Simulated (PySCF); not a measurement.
Zero-point energy (kcal/mol) of eight halogen compounds: PBE-D3(BJ) beside PBE0-D3(BJ), computed with PySCF for isolated molecules in the bases named; differences from unrounded values. The eight are the first of their class met in an unordered collection, after screening for sound electronic states; none was chosen by its value. Each level has its own optimised geometry.

```
molecule                                                             basis  PBE0-D3(BJ)  PBE-D3(BJ)  difference
----------------------------------------------------------------  --------  -----------  ----------  ----------
C₄H₆ClF, SMILES FC1(Cl)CCC1                                       def2-SVP        59.05       56.96       -2.09
1,1-dichloro-2,2-difluoroethane (C₂H₂Cl₂F₂), SMILES FC(F)C(Cl)Cl  def2-SVP        27.11       25.87       -1.24
1-fluoro-1-methylcyclopropane (C4H7F), SMILES CC1(F)CC1           def2-SVP        63.74       61.55       -2.19
C5H5Cl, SMILES C=C(Cl)C#CC                                        def2-SVP        50.57           ?           ?
CBr2F2, SMILES FC(F)(Br)Br                                        def2-SVP         7.71           ?           ?
SeCl4, SMILES [Se](Cl)(Cl)(Cl)Cl                                  def2-SVP         3.11        2.72       -0.39
C₃H₃F₃, SMILES F[C@H]1[C@H](F)[C@H]1F                             def2-SVP        36.89       35.27       -1.62
Se(F)(Et) (C₂H₅FSe), SMILES CC[Se]F                               def2-SVP        42.55           ?           ?
```

**Question.** Some entries are withheld; supply them. (Estimate from the structure and the level; the computed values follow.)

**Answer.** 
- CBr2F2, SMILES FC(F)(Br)Br, PBE-D3(BJ): 7.25
- CBr2F2, SMILES FC(F)(Br)Br, difference: -0.46
- C5H5Cl, SMILES C=C(Cl)C#CC, PBE-D3(BJ): 48.74
- C5H5Cl, SMILES C=C(Cl)C#CC, difference: -1.83
- Se(F)(Et) (C₂H₅FSe), SMILES CC[Se]F, PBE-D3(BJ): 41.11
- Se(F)(Et) (C₂H₅FSe), SMILES CC[Se]F, difference: -1.43

PBE-D3(BJ) lies below PBE0-D3(BJ) in 8 and above it in 0 of the eight; the mean signed difference is -1.41 and the largest -2.19 kcal/mol.
